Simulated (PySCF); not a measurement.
## Spinor energies of Mt⁷⁴⁺ (meitnerium, charge +74)

Start: [Ar] 3d10 4s2 4p5; 4p1/2 filled at m_j = +1/2; 4p3/2 filled at m_j = -3/2, -1/2, +1/2, +3/2. Calculated with PySCF 2.14 in an even-tempered Gaussian basis (15 s from 16 bohr⁻², ratio 2.8; 14 p from 21 bohr⁻², ratio 2.8; 9 d from 37 bohr⁻², ratio 2.8; 4 f from 88 bohr⁻², ratio 3): generalised Hartree-Fock with the X2C-1e Hamiltonian and a Gaussian nucleus; one run each with spin-orbit coupling (SO) screened by Boettger's factors, then bare. This is a chosen level, not necessarily the ground level.

| spinor shell | electrons | ε, screened SO (eV) | ε, bare SO (eV) | weight of nominal j (bare SO) | rms radius, bare SO (bohr) |
| --- | --- | --- | --- | --- | --- |
| 1s1/2 | 2 | -183558.3 | -183546.0 | 1.000 | 0.0114 |
| 2s1/2 | 2 | -41067.7 | -41063.8 | 1.000 | 0.0467 |
| 2p1/2 | 2 | -40017.2 | -40227.2 | 1.000 | 0.0380 |
| 2p3/2 | 4 | -30732.7 | -30695.8 | 1.000 | 0.0503 |
| 3s1/2 | 2 | -14501.7 | -14500.5 | 1.000 | 0.119 |
| 3p1/2 | 2 | -14029.4 | -14079.8 | 1.000 | 0.112 |
| 3p3/2 | 4 | -11697.6 | -11688.0 | 1.000 | 0.134 |
| 3d3/2 | 4 | -11022.4 | -11049.9 | 1.000 | 0.114 |
| 4s1/2 | 2 | -6921.3 | -6921.0 | 1.000 | 0.250 |
| 4p1/2 | 1 | -6730.7 | -6747.6 | 1.000 | 0.240 |
| 4p3/2 | 4 | -5930.2 | -5926.8 | 1.000 | 0.267 |

**Question.** Where does 3d5/2 lie, and what is the 3d spin-orbit splitting (bare SO)?

**Answer.** At -10586.1 eV, 463.84 eV above 3d3/2.

| quantity | screened SO | bare SO |
| --- | --- | --- |
| E (hartree) | -38674.59231 | -38688.63805 |
| M_J | 1/2 | 1/2 |
| ⟨J²⟩ | 0.750 | 0.750 |
| ⟨L²⟩ | 2.405 | 2.427 |
| ⟨S²⟩ | 1.154 | 1.176 |

Each row is a mean over spinors that exchange with the open shell spreads, by up to 14.348 eV (3p1/2).

Breit and QED terms are absent; they matter most for the inner s and p1/2 levels.

Densities and radii are taken from the X2C orbitals without a picture-change correction, which distorts them close to the nucleus.
